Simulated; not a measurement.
Reaction (ligand exchange at the Si–N bond): `CN[SiH](Cl)Cl` + `OC(F)(F)F` → `FC(F)(F)O[SiH](Cl)Cl` + CH₃NH₂

Isolated molecules relaxed with PBE0-D4/def2-TZVP; ΔE leaves out vibrations. CCSD(T)/CBS is the MP2 limit (def2-TZVPP, def2-QZVPP) plus CCSD(T) − MP2 in def2-TZVPP, frozen cores. Functionals use def2-TZVPP. B3LYP here is the variant with VWN-RPA as its local correlation; programs differ in this. One conformer a species, not always the lowest.

```json
{"level": "PBE0-D4", "ΔE (kJ/mol)": "-13.9", "difference from CCSD(T)/CBS": "5.2"}
{"level": "ωB97X-V", "ΔE (kJ/mol)": "-19.3", "difference from CCSD(T)/CBS": "-0.2"}
{"level": "B2PLYP", "ΔE (kJ/mol)": "-19.1", "difference from CCSD(T)/CBS": "0.0"}
{"level": "PBE0", "ΔE (kJ/mol)": "-13.6", "difference from CCSD(T)/CBS": "5.5"}
{"level": "B3LYP", "ΔE (kJ/mol)": "-19.1", "difference from CCSD(T)/CBS": "0.0"}
{"level": "HF/def2-TZVPP", "ΔE (kJ/mol)": "-23.4", "difference from CCSD(T)/CBS": "-4.3"}
{"level": "MP2/def2-TZVPP", "ΔE (kJ/mol)": "-16.8", "difference from CCSD(T)/CBS": "2.3"}
{"level": "CCSD/def2-TZVPP", "ΔE (kJ/mol)": "-19.8", "difference from CCSD(T)/CBS": "-0.7"}
{"level": "CCSD(T)/def2-TZVPP", "ΔE (kJ/mol)": "-19.1", "difference from CCSD(T)/CBS": "0.0"}
{"level": "MP2/CBS(def2)", "ΔE (kJ/mol)": "-16.7", "difference from CCSD(T)/CBS": "2.4"}
{"level": "CCSD(T)/CBS", "ΔE (kJ/mol)": "-19.1", "difference from CCSD(T)/CBS": "0"}
```

Largest T1 diagnostic among the species: 0.011.

In def2-TZVPP, CCSD(T) changes the Hartree–Fock value by +4.3 kJ/mol (the triples alone add +0.6 kJ/mol) and MP2 changes it by +6.6 kJ/mol.

CCSD(T)/CBS has its own doubt, a few kJ/mol and more with outer-core shells, so smaller differences from it don't rank the levels.

Wall times of runs on species here (6 to 10 atoms): PBE0-D4/def2-TZVPP single point (4 runs), 1.1 to 3.2 s each on 2 to 4 threads, plus one NVIDIA H100 GPU for one of the runs; PBE0-D4/def2-TZVP vibrational analysis (3 runs), 25 s to 2.3 min each on 2 to 4 threads. They ran on AMD EPYC 7R13 or Intel Xeon Platinum 8488C (where recorded). Some hosts and some GPUs were shared with other jobs. The program was a development build.
